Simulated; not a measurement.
Values are calculated unless marked as measured or tabulated.
Correlation energies from several functionals, in hartree. Species: Rg [Rn] 5f14 6d10 7s1; Hf4+ [Xe] 4f14; Mn [Ar] 3d5 4s2; C2+ [He] 2s2; B4+ 1s1. Level of theory: non-relativistic Kohn-Sham, exchange-only PBE, spin-polarised, spherical densities, point nucleus (a radial shooting solver on a logarithmic mesh with Libxc functionals). Every spin shell is full or empty, so the densities are truly spherical. Functionals are evaluated on that one density, not self-consistently.

functional,Rg,Hf4+,Mn,C2+,B4+
PW92,-12.083,-7.1709,-2.0501,-0.27378,-0.040544
VWN5,-12.129,-7.2010,-2.0601,-0.27493,-0.040474
PZ,-12.100,-7.1753,-2.0393,-0.27352,-0.040750
Chachiyo,-11.964,-7.0920,-2.0098,-0.26794,-0.040119
PBEsol,-8.1586,-4.6632,-1.2024,-0.11769,-0.0086847
LYP,-6.1957,-3.7318,-1.0832,-0.11471,0
P86,-8.2077,-4.6782,-1.1893,-0.10742,0.0041629
PW91,-7.8445,-4.4718,-1.1350,-0.10830,-0.0083007
AM05,-11.465,-6.7437,-1.8774,-0.24006,-0.035387
OP (B88),-6.1151,-3.6650,-1.0349,-0.12143,0
revTPSS,-7.3891,-4.1909,-1.0661,-0.10233,0
r2SCAN,-7.3972,-4.2196,-1.0646,-0.096423,0
B95,-9.1850,-5.1855,-1.2315,-0.11621,0

Run times: 5 timed runs behind this needed 0.08 to 0.52 s of wall time each (median 0.23 s), on one thread (processor not recorded).
